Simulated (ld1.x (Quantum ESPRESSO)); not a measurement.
Pseudopotential generation for Pr: TM, PBE, scalar-relativistic.

ld1.x (Quantum ESPRESSO) 7.5 input, shortened:

```
&input
   title='Pr', zed=59., rel=1, dft='PBE', iswitch=3,
   config='[Xe] 4f2 5d0 6s0 6p0'
 /
 &inputp
   pseudotype=2, tm=.true., lloc=3,
   nlcc=.true., rcore=1.20
 /
4
5S  1  0   2.00   0.00  1.50  1.50  0.0
5P  2  1   6.00   0.00  1.90  1.90  0.0
5D  3  2   0.00   0.00  2.05  2.05  0.0
4F  4  3   2.00   0.00  1.50  1.50  0.0
 &test
   configts(1)='4f2 5s2 5p6 5d0 6s0 6p0'
 /
```

**Question.** Does the generator finish with these settings?

**Answer.** Yes, a potential is produced.

**Question.** Estimate the cutoffs (Ry, on a coarse ladder) from which the occupation-weighted sum of valence levels, in a spherical-Bessel basis at the reference potential, stays within 10 and 1 mRy of its value at 400 Ry.

**Answer.** 160 Ry and 180 Ry.

**Question.** Does the potential have ghost states?

**Answer.** Ghost states, extra bound levels that the all-electron valence spectrum of the same l lacks: s at -478.7 eV, p at -218.2 eV, d at -60.9 eV. A true bound ghost makes a file unfit for plane-wave use.

**Question.** Which valence shell sets the plane-wave cutoff?

**Answer.** 4f: its level needs 180 Ry to come within 1 mRy, against 60 Ry for 5s.

Its largest configuration-test error is -114 meV (4f3 5s2 5p6 5d0 6s0 6p0). 5 of 7 tests not solved or not reliable. Not counted: 4f3 5s2 5p6 5d0 6s2 6p0 (solver errors, printed error -1238 eV); 4f2 5s2 5p6 5d1 6s2 6p0 (solver errors, printed error -25.2 eV); 4f3 5s1 5p6 5d0 6s2 6p0 (solver errors, printed error -11.4 eV); 2 more.

Timing: the calculation behind this took 4.9 s of wall time on one thread (processor not recorded).
